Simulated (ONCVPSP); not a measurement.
**Fr (Z = 87): ONCV pseudisation with BLYP, scalar-relativistic reference atom.**

```json
{
  "Element": "Fr",
  "Generator": "ONCVPSP 4.0.1",
  "Type": "optimised norm-conserving Vanderbilt (ONCV)",
  "Functional": "BLYP",
  "Relativity": "scalar-relativistic",
  "Frozen core": "[Xe] 4f14 5d10",
  "Valence charge": "9",
  "Reference configuration": "6s2 6p6 6d0.5 7s0.5",
  "Partial waves": "6s+7s: rc 3.35 bohr, ncon 5, nbas 9, qcut 4.5 1/bohr, 2 projectors; 6p: rc 3.75 bohr, ncon 4, nbas 8, qcut 4.4 1/bohr, 2 projectors, debl 2.1 Ha; 6d: rc 4.00 bohr, ncon 4, nbas 9, qcut 2.1 1/bohr, 2 projectors, debl 0.6 Ha",
  "Local potential": "polynomial inside 2.65 bohr (lpopt 4, dvloc0 0 Ha)",
  "Core correction": "Teter function, parameters optimised by the program"
}
```

* Cutoffs needed: 5.9 Ha and 7.3 Ha (the cutoffs (Ha) at which the residual kinetic energy of the hardest occupied pseudo-wave falls to 1 and 0.1 mHa per electron)
* Ghost test: no bound ghost flagged; no localised positive-energy state flagged
* Configuration tests: 2 of 4 tests not solved or not reliable
* rms error of d²Exc/dni dnj: 4.27 mHa without and 0.15 mHa with the model core

The ONCVPSP run behind this took 9.2 s of wall time on one thread (processor not recorded).
